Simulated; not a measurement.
Pd, configuration [Kr] 4d10 (the NIST ground configuration). All-electron calculation, Dirac Kohn-Sham, LDA (Slater exchange, Perdew-Zunger correlation), spin-unpolarised, spherical densities, point nucleus. Program: a radial shooting solver on a logarithmic mesh with Libxc functionals.

Spin-orbit splittings of the eigenvalues, e(l+1/2) - e(l-1/2), with zeta = 2 splitting/(2l+1) and mean radii in bohr:

| shell | occ. | splitting (eV) | zeta (eV) | <r> j=l-1/2 | <r> j=l+1/2 |
|---|---|---|---|---|---|
| 2p | 6 | 159.2 | 106.1 | 0.1172 | 0.1222 |
| 3p | 6 | 27.75 | 18.50 | 0.3717 | 0.3826 |
| 3d | 10 | 5.538 | 2.215 | 0.3559 | 0.3594 |
| 4p | 6 | 4.496 | 2.998 | 1.021 | 1.054 |
| 4d | 10 | 0.4388 | 0.1755 | 1.570 | 1.607 |
| 5p | 0 | 0.08755 | 0.05836 | 5.709 | 6.082 |

Timing: the calculation behind this took 0.16 s of wall time on one thread (processor not recorded).
